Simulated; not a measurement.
Gas-phase electronic energies from the program, PBE0-D4/def2-TZVP geometries. CCSD(T)/CBS is the MP2 limit (def2-TZVPP, def2-QZVPP) plus CCSD(T) − MP2 in def2-TZVPP, frozen cores. This one scheme is used for every species. DFT in def2-TZVPP. B3LYP here is the variant with VWN-RPA as its local correlation; programs differ in this. For Br outer-core shells are correlated without core-valence functions, which leaves a few kJ/mol of doubt a bond. Scalar relativity is left out up to krypton. Each species was taken in one conformer, which may not be the lowest.

`[SiH3]Br` + `C#CO` → `C#CO[SiH3]` + HBr  (ligand exchange at the Si–Br bond)

`[SiH3]Br`:

Z-matrix (Å, degrees):
```
Si
Br 1 2.219
H 1 1.480 2 108.4
H 1 1.481 2 108.4 3 -120.0
H 1 1.481 2 108.4 3 120.0
```

`C#CO`:

```xyz
5

C     0.930    0.275   -0.546
C    -0.149    0.055   -0.074
O    -1.352   -0.147    0.378
H     1.890    0.467   -0.959
H    -1.319   -0.650    1.200
```

`C#CO[SiH3]`:

```xyz
8

C     1.531   -0.007    1.694
C     0.693    0.412    0.946
O    -0.208    0.884    0.150
Si   -0.924   -0.054   -1.048
H     2.273   -0.370    2.362
H    -1.872    0.866   -1.707
H    -1.616   -1.201   -0.417
H     0.123   -0.529   -1.982
```

HBr:

Cartesian coordinates in Å:
```
Br 0.194 0.500 0.466
H -0.194 -0.500 -0.466
```

| species | B3LYP-D4 energy (Eh) |
| --- | --- |
| `[SiH3]Br` | -2865.55481 |
| `C#CO` | -152.61411 |
| `C#CO[SiH3]` | -443.37984 |
| HBr | -2574.79010 |

Task: Work out ΔE.

Result: ΔE = (-443.37984) + (-2574.79010) − (-2865.55481) − (-152.61411) = -0.00102 Eh = -2.7 kJ/mol. CCSD(T)/CBS gives +1.7 kJ/mol.

Largest T1 diagnostic among the species: 0.013.

Leaving LDA and LC-ωPBE aside and taking each functional with its dispersion term where it has one, the values, not all of them listed here, spread over 16.2 kJ/mol, from CAM-B3LYP-D4 to HSE06-D4. LDA lies −5.4 kJ/mol from PBE without D4.

Wall times of runs on species here (2 to 8 atoms): LC-wPBE/def2-TZVPP single point (4 runs), 0.55 to 2 s each; B3LYP-D4/def2-TZVPP single point (4 runs), 0.55 to 2.8 s each; CCSD(T)/def2-TZVPP single point (4 runs), 0.89 to 42 s each; CCSD(T)/def2-QZVPP single point (3 runs), 6.5 to 89 s each. They ran on 2 to 4 threads of various AMD EPYC and Arm Neoverse processors. The hosts were shared, so the times are rough. The program was a development build.
